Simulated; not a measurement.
Polarisability of the plutonium ion Pu3+, [Rn] 5f5, at imaginary frequency. Method: scalar-relativistic Kohn-Sham, LDA (Slater exchange, VWN5 correlation), spin-unpolarised, spherical densities, finite nucleus; Fermi nuclear charge, rms radius 5.8948 fm; computed with a radial shooting solver on a logarithmic mesh with Libxc functionals. Response by self-consistent Sternheimer equations with the Hartree and adiabatic LDA kernel, the relativistic mass of each level held fixed and spin-orbit coupling left out.

w (hartree)  alpha1(iw) (bohr^3)
0.00266                    9.942
0.0143                     9.933
0.0360                     9.880
0.0697                     9.721
0.118                      9.381
0.186                      8.834
0.280                      8.137
0.413                      7.339
0.605                      6.389
0.892                      5.192
1.35                       3.773
2.12                       2.360
3.59                       1.221
6.94                      0.4714
17.5                      0.1080

Static values: alpha1 = 9.943 bohr^3 (1.473 angstrom^3; uncoupled 21.83).

Run time: the run behind this took 1.4 s on one thread (processor not recorded).
